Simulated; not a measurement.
All-electron atom: Pu LXXI in [Ar] 3d6. Method: scalar-relativistic Kohn-Sham, SCAN, spin-polarised, spherical densities, finite nucleus; open shells are filled with parallel spins first (spin-orbit coupling, left out, can overturn this in heavy ions); meta-GGA in the generalised Kohn-Sham scheme; Fermi nuclear charge, rms radius 5.8948 fm; computed with a radial shooting solver on a logarithmic mesh with Libxc functionals.

Normalised radial functions P(r) = r R(r), r in bohr:

r         3s down  3p down
0.001362   0.7485   0.0391
0.001523   0.7965   0.0467
0.001717   0.8488   0.0565
0.001921   0.8980   0.0674
0.002165   0.9504   0.0814
0.002442   1.0013   0.0982
0.002731   1.0465   0.1169
0.003079   1.0909   0.1408
0.003444   1.1269   0.1673
0.003883   1.1577   0.2009
0.004378   1.1780   0.2407
0.004897   1.1848   0.2844
0.005521   1.1760   0.3392
0.006176   1.1498   0.3987
0.006963   1.0990   0.4723
0.007851   1.0207   0.5570
0.008781   0.9198   0.6468
0.009901   0.7789   0.7547
0.01107    0.6147   0.8661
0.01249    0.4031   0.9959
0.01397    0.1730   1.1252
0.01575   -0.1055   1.2690
0.01775   -0.4094   1.4125
0.01986   -0.7063   1.5399
0.02239   -1.0239   1.6597
0.02504   -1.3021   1.7452
0.02824   -1.5572   1.7946
0.03184   -1.7391   1.7841
0.03561   -1.8167   1.7050
0.04015   -1.7742   1.5308
0.04491   -1.5977   1.2738
0.05063   -1.2505   0.8918
0.05664   -0.7823   0.4395
0.06386   -0.1469  -0.1334
0.072      0.5809  -0.7650
0.08053    1.2859  -1.3672
0.0908     1.9932  -1.9713
0.1016     2.5357  -2.4422
0.1145     2.9241  -2.7936
0.1291     3.0649  -2.9430
0.1444     2.9663  -2.8871
0.1628     2.6460  -2.6336
0.1821     2.2068  -2.2574
0.2053     1.6704  -1.7713
0.2315     1.1517  -1.2750
0.259      0.7429  -0.8618
0.292      0.4172  -0.5124
0.3266     0.2179  -0.2844
0.3682     0.0953  -0.1339
0.4118     0.0384  -0.0583
0.4643     0.0123  -0.0205
0.5236     0.0033  -0.0061
0.5856     0.0008  -0.0016
0.6603     0.0001  -0.0003
0.7385     0.0000  -0.0001
0.8327     0.0000  0.0000

3s down: eigenvalue -10551.6 eV, 2 radial nodes at r = 0.0151, 0.0655 bohr, <r> = 0.138 bohr, 90 % of the charge inside 0.203 bohr. 3p down: eigenvalue -9405.6 eV, 1 radial node at r = 0.0622 bohr, <r> = 0.141 bohr, 90 % of the charge inside 0.210 bohr.

Empty levels of this run are not shown, since the potential may be unsettled where no density lies.

Timing: the run behind this took 0.14 s on one thread (processor not recorded).
